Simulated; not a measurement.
Es XLVI, configuration [Kr] 4d10 4f8.

Method: non-relativistic Kohn-Sham, LB94 model potential, spin-polarised, spherical densities, point nucleus; open shells are filled with parallel spins first (spin-orbit coupling, left out, can overturn this in heavy ions); relativity is left out, which matters for an element this heavy; computed with a radial shooting solver on a logarithmic mesh with Libxc functionals.

Energy parts (eV):
part                   energy
kinetic             798904.97
electron-nucleus  -1788220.32
Hartree             202263.61
(The LB94 potential has no energy functional, so no total or exchange-correlation energy is given.)

Orbitals (lengths in bohr, moments of r in powers of bohr; r(max) is where P^2 peaks):
| orbital | occ. | eigenvalue (eV) | <r> | <r^4> | r(max) |
|---|---|---|---|---|---|
| 1s up | 1 | -119122.0 | 0.01526 | 2.430e-07 | 0.01014 |
| 1s down | 1 | -119122.0 | 0.01526 | 2.430e-07 | 0.01014 |
| 2s up | 1 | -22528.16 | 0.06364 | 0.00003747 | 0.05471 |
| 2s down | 1 | -22528.69 | 0.06364 | 0.00003747 | 0.05471 |
| 2p up | 3 | -21918.89 | 0.05360 | 0.00002309 | 0.04229 |
| 2p down | 3 | -21919.27 | 0.05360 | 0.00002309 | 0.04229 |
| 3s up | 1 | -7171.051 | 0.1567 | 0.001147 | 0.1468 |
| 3s down | 1 | -7166.960 | 0.1566 | 0.001142 | 0.1468 |
| 3p up | 3 | -6869.240 | 0.1482 | 0.0009840 | 0.1373 |
| 3p down | 3 | -6865.975 | 0.1481 | 0.0009798 | 0.1373 |
| 3d up | 5 | -6305.206 | 0.1280 | 0.0006148 | 0.1066 |
| 3d down | 5 | -6303.733 | 0.1279 | 0.0006119 | 0.1066 |
| 4s up | 1 | -3081.488 | 0.3191 | 0.01808 | 0.3107 |
| 4s down | 1 | -3069.766 | 0.3196 | 0.01819 | 0.3109 |
| 4p up | 3 | -2938.107 | 0.3155 | 0.01782 | 0.3058 |
| 4p down | 3 | -2926.174 | 0.3161 | 0.01794 | 0.3061 |
| 4d up | 5 | -2673.274 | 0.3049 | 0.01660 | 0.2902 |
| 4d down | 5 | -2660.886 | 0.3055 | 0.01672 | 0.2904 |
| 4f up | 7 | -2317.812 | 0.2790 | 0.01257 | 0.2365 |
| 4f down | 1 | -2305.736 | 0.2791 | 0.01265 | 0.2360 |

The highest occupied level is 4f down at -2305.7 eV. The electron density at the nucleus is 7.016e+05 e/bohr^3.

The calculation behind this needed 0.21 s (wall time) on one thread (processor not recorded).
